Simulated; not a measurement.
All-electron atom: La II in [Xe] 5d2.

Method: scalar-relativistic Kohn-Sham, PBEsol, spin-polarised, spherical densities, finite nucleus; open shells are filled with parallel spins first (spin-orbit coupling, left out, can overturn this in heavy ions); Fermi nuclear charge, rms radius 4.855 fm; computed with a radial shooting solver on a logarithmic mesh with Libxc functionals.

Energy parts (eV):
| part | energy |
|---|---|
| total | -231009.18 |
| kinetic | 244314.16 |
| electron-nucleus | -558921.80 |
| Hartree | 89034.66 |
| exchange-correlation | -5436.20 |

Orbitals (lengths in bohr, moments of r in powers of bohr; <r^-3> diverges for s and p1/2):
\begin{tabular}{lrrrrrr}
orbital & occ. & eigenvalue (eV) & <r^4> & <r> & <1/r> & <r^-3> \\ \hline
1s down & 1 & -38734.06 & 1.920e-06 & 0.02508 & 61.99 & - \\
1s up & 1 & -38734.06 & 1.920e-06 & 0.02508 & 61.99 & - \\
2s up & 1 & -6169.554 & 0.0003190 & 0.1075 & 14.27 & - \\
2s down & 1 & -6169.502 & 0.0003190 & 0.1075 & 14.27 & - \\
2p up & 3 & -5531.098 & 0.0002327 & 0.09426 & 13.55 & 7482 \\
2p down & 3 & -5531.059 & 0.0002327 & 0.09426 & 13.55 & 7483 \\
3s up & 1 & -1322.228 & 0.01310 & 0.2853 & 5.167 & - \\
3s down & 1 & -1322.202 & 0.01310 & 0.2853 & 5.168 & - \\
3p up & 3 & -1118.323 & 0.01369 & 0.2833 & 4.899 & 1484 \\
3p down & 3 & -1118.295 & 0.01369 & 0.2833 & 4.899 & 1484 \\
3d up & 5 & -825.0417 & 0.01147 & 0.2600 & 4.646 & 203.8 \\
3d down & 5 & -824.9991 & 0.01147 & 0.2600 & 4.646 & 203.8 \\
4s up & 1 & -269.7499 & 0.3394 & 0.6544 & 2.151 & - \\
4s down & 1 & -269.6726 & 0.3395 & 0.6544 & 2.151 & - \\
4p up & 3 & -203.4143 & 0.4467 & 0.6933 & 1.984 & 317.5 \\
4p down & 3 & -203.3446 & 0.4467 & 0.6933 & 1.984 & 317.3 \\
4d up & 5 & -107.4132 & 0.7632 & 0.7679 & 1.724 & 35.59 \\
4d down & 5 & -107.3426 & 0.7609 & 0.7677 & 1.724 & 35.59 \\
5s up & 1 & -42.9139 & 11.24 & 1.567 & 0.8446 & - \\
5s down & 1 & -42.3460 & 10.88 & 1.556 & 0.8514 & - \\
5p up & 3 & -26.6162 & 21.84 & 1.824 & 0.7166 & 45.17 \\
5p down & 3 & -25.7986 & 20.91 & 1.804 & 0.7255 & 46.63 \\
5d up & 2 & -7.6209 & 166.0 & 2.859 & 0.4523 & 2.342 \\
5d down & 0 & -6.3848 & 170.1 & 2.854 & 0.4562 & 2.432 \\
\end{tabular}

The highest occupied level is 5d up at -7.621 eV. For comparison, the ionisation energy in NIST's Atomic Spectra Database is 11.185 eV (measured). In exact Kohn-Sham theory the highest level is minus the ionisation energy, but local and semilocal functionals leave it too shallow, through self-interaction and a potential that decays too fast; potentials with the right tail come closer. The electron density at the nucleus is 3.642e+05 e/bohr^3 (large components only). The density falls to 0.001 e/bohr^3 at r = 4.39 bohr. Spin moment in Bohr magnetons: 2.

Timing: the run behind this took 0.23 s (wall time) on one thread (processor not recorded).
